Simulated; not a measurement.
Ring closure by c–h transfer

Start structure (C$_{2}$H$_{11}$NOSi$_{2}$, singlet), relaxed at PBE0-D4/def2-TZVP:

```
17
angstrom
Si -0.2812 0.6034 -0.4686
N 0.2795 -0.9060 -1.0374
C 0.2716 -2.1524 -0.3054
O 0.5970 1.2527 0.7683
C 1.9701 1.5436 0.6524
H 2.5512 0.6456 0.4137
H -0.1940 1.4887 -1.6678
Si -2.4320 0.4575 0.4426
H 0.7478 -0.9477 -1.9273
H 1.2746 -2.4690 0.0036
H -0.3236 -2.0405 0.6040
H -0.1768 -2.9635 -0.8883
H 2.3205 1.9410 1.6068
H 2.1557 2.2940 -0.1256
H -2.4758 -0.5364 1.5519
H -3.3997 0.0191 -0.6013
H -2.8847 1.7697 0.9786
```

The step: C₂H₁₁NOSi₂ (CN[SiH]([SiH3])OC) → CH₆OSi₂ ([SiH3][SiH]1[CH2][O]1) + CH₅N ([CH3][NH2]) (still joined by a long Si–N bond); bonds formed: Si1–C5, N2–H6; bonds broken: C5–H6; bonds weakened to dative contacts: Si1–N2. Basis: def2-TZVPP and def2-QZVPP; cores frozen in the correlated methods. Extrapolation: Hartree–Fock as exp(−7.88 √X), correlation as X^−2.97. Energies below are by CCSD(T) at an estimated basis limit (MP2 extrapolated from triple and quadruple zeta, plus CCSD(T) − MP2 in triple zeta).

(1) What are the electronic barrier and the energy of the step, from the start structure to the end structure? (An estimate is asked for; the value comes from the calculation.)

No T1 diagnostic of these runs exceeds 0.014.

Answers

(1) The calculation gives: Barrier 3.010 eV; step energy 2.025 eV (uphill); reverse barrier, their difference, 0.985 eV. Barrier and step energy count from the start structure, the reverse barrier from the end structure.

The saddle point: One imaginary mode of 728i cm⁻¹.
```json
{"pair": "Si1–C5", "start (Å)": "2.68", "saddle (Å)": "2.12", "end (Å)": "1.81"}
{"pair": "N2–H6", "start (Å)": "3.11", "saddle (Å)": "1.13", "end (Å)": "1.01"}
{"pair": "Si1–N2", "start (Å)": "1.71", "saddle (Å)": "1.88", "end (Å)": "2.19"}
{"pair": "C5–H6", "start (Å)": "1.10", "saddle (Å)": "1.77", "end (Å)": "3.36"}
```

Zero-point energy (harmonic, PBE0-D4): ZPE is 3.562 eV at the start and 3.464 eV at the saddle, so the barrier goes from 3.010 to 2.913 eV.

Labels in which every atom is bracketed show which atoms are joined, not bond orders.

For scale, one of the runs: CCSD(T)/def2-TZVPP, 362 basis functions (an equivalent command: `dft run in.yaml --threads 3 --backend cuda`). Hardware: 3 CPU threads and a share of one NVIDIA H100, shared host. Wall time 19 s; peak host memory 0.86 GiB.
